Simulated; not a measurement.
`C[SiH2]B(O)Cl` + HCl → `OB(Cl)Cl` + `C[SiH3]`  (cleavage of the B–Si bond)

Calculated with an electronic-structure code (gas phase, PBE0-D4/def2-TZVP geometries, no zero-point term in ΔE). CCSD(T)/CBS is the MP2 limit (def2-TZVPP, def2-QZVPP) plus CCSD(T) − MP2 in def2-TZVPP, frozen cores. This one scheme is used for every species. Functionals use def2-TZVPP. One conformer a species, not always the lowest.

CCSD(T)/CBS gives -23.0 kcal/mol.

(1) Another level gave -22.7 kcal/mol. Which?
A. SCS-MP2/def2-TZVPP
B. r2SCAN-D4/def2-TZVPP
C. PBE0-D4/def2-TZVPP
D. HF/def2-TZVPP

Largest T1 diagnostic among the species: 0.013.

Answers

(1) C. PBE0-D4 -22.7, r2SCAN-D4 -24.1, SCS-MP2/def2-TZVPP -25.1, HF/def2-TZVPP -27.2 kcal/mol.

From PBE to PBE0 (25 % exact exchange), in def2-TZVPP and without D4, ΔE moves by −0.9 kcal/mol. The D4 term adds +1.1 kcal/mol with B3LYP and +0.7 kcal/mol with PBE0; it sums over pairs of atoms, weighted by their polarisabilities, and B3LYP, whose exchange is more repulsive, gets the larger term. In def2-TZVPP, CCSD(T) changes the Hartree–Fock value by +3.9 kcal/mol (the triples alone add +0.3 kcal/mol) and MP2 changes it by +2.0 kcal/mol.

B3LYP here is the variant with VWN-RPA as its local correlation; programs differ in this.

CCSD(T)/CBS has its own doubt, a few kJ/mol and more with outer-core shells, so smaller differences from it don't rank the levels.

Wall-clock times of runs on species here (2 to 11 atoms): PBE0-D4/def2-TZVPP single point (4 runs), 0.2 to 2.5 s each; PBE0-D4/def2-TZVP vibrational analysis (3 runs), 1.5 to 54 s each. They ran on 2 to 4 threads of AMD EPYC 7R13 or Arm Neoverse V2 (where recorded). Some hosts were shared, and the program was a development build.
